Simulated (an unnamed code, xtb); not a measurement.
**Relative energy of two isomers of C5H5BN2**

We compare I, `Bn1ccnc1C#C`, a singlet, with II, `Bn1cnc(C#C)c1`, a singlet. Both are isolated molecules in the gas phase, relaxed with PBE0-D3(BJ)/def2-SVP; the shapes shown needn't be the lowest conformers.

I (Å):

| atom | x (Å) | y (Å) | z (Å) |
| --- | --- | --- | --- |
| C | -0.8710 | 0.9212 | 0.3504 |
| C | -1.0333 | 0.0875 | 1.4173 |
| C | 0.3172 | -0.9279 | 0.1057 |
| C | 1.1981 | -1.8795 | -0.4743 |
| C | 1.9486 | -2.6969 | -0.9618 |
| B | 0.4718 | 0.7763 | -1.7763 |
| N | 0.0039 | 0.2859 | -0.5207 |
| N | -0.2909 | -1.0570 | 1.2541 |
| H | 0.0761 | 1.8549 | -2.1354 |
| H | 1.2312 | 0.0990 | -2.4126 |
| H | -1.2845 | 1.8989 | 0.1176 |
| H | -1.6463 | 0.2425 | 2.3038 |
| H | 2.6131 | -3.4257 | -1.3885 |

II (Å):

```xyz
13

C     1.4969    0.5587   -0.4017
C     0.4465   -1.2641   -0.0302
C     0.2548   -2.6294    0.3159
C     0.0798   -3.7927    0.6095
C    -0.5120   -0.3505   -0.3855
B    -0.3893    2.0963   -1.0304
N     0.1537    0.8408   -0.6308
N     1.7046   -0.6653   -0.0485
H     0.3748    3.0123   -1.1898
H    -1.5785    2.1850   -1.1895
H     2.2579    1.3304   -0.5230
H    -0.0681   -4.8243    0.8706
H    -1.5901   -0.4399   -0.4841
```

Task: Estimate E(II) − E(I) at the level CCSD(T)/def2-SVP + ΔMP2/def2-TZVPP.

Result: Too close to call at this level: CCSD(T)/def2-SVP + ΔMP2/def2-TZVPP gives E(II) − E(I) = −1.45 kcal/mol.

The same difference at several levels:

| level | geometry | E(II) − E(I) (kcal/mol) | departure from the last row (kcal/mol) | job, with rough time for the two |
| --- | --- | --- | --- | --- |
| GFN2-xTB | GFN2-xTB | +0.37 | +1.83 | optimisation |
| HF/STO-3G | GFN2-xTB | −1.28 | +0.17 | single point, 0.58 s |
| r2SCAN-D4/def2-SVP | GFN2-xTB | −0.68 | +0.78 | single point, 3.8 s |
| PBE0-D3(BJ)/def2-SVP | PBE0-D3(BJ)/def2-SVP | −1.16 | +0.29 | optimisation, 48 s |
| HF/def2-SVP | PBE0-D3(BJ)/def2-SVP | −3.02 | −1.57 | part of the CCSD(T) run |
| MP2/def2-SVP | PBE0-D3(BJ)/def2-SVP | −1.33 | +0.12 | part of the CCSD(T) run |
| CCSD(T)/def2-SVP | PBE0-D3(BJ)/def2-SVP | −1.88 | −0.42 | single point |
| CCSD(T)/def2-SVP + ΔMP2/def2-TZVPP | PBE0-D3(BJ)/def2-SVP | −1.45 |  | single point, 64 s |

As drawn, both hold the same kinds of bond in the same numbers.

GFN2-xTB finds them nearly level. The largest departure from CCSD(T)/def2-SVP + ΔMP2/def2-TZVPP is that of GFN2-xTB, 1.83 kcal/mol. The last row adds to CCSD(T) the change of the MP2 difference between the two basis sets, here +0.42 kcal/mol.

With thermal terms from frequencies at re-optimised GFN2-xTB minima (ideal gas, soft modes damped towards free rotors, one conformer each, 298.15 K, 1 atm): the zero-point term adds −0.02 kcal/mol; ΔH is −1.44 and ΔG −1.52 kcal/mol.

The correlated steps freeze 8 core orbitals. Run with the unnamed code, xtb 6.7.1; the last row on 2 threads of Intel(R) Xeon(R) 6975P-C (Granite Rapids) on a shared host.
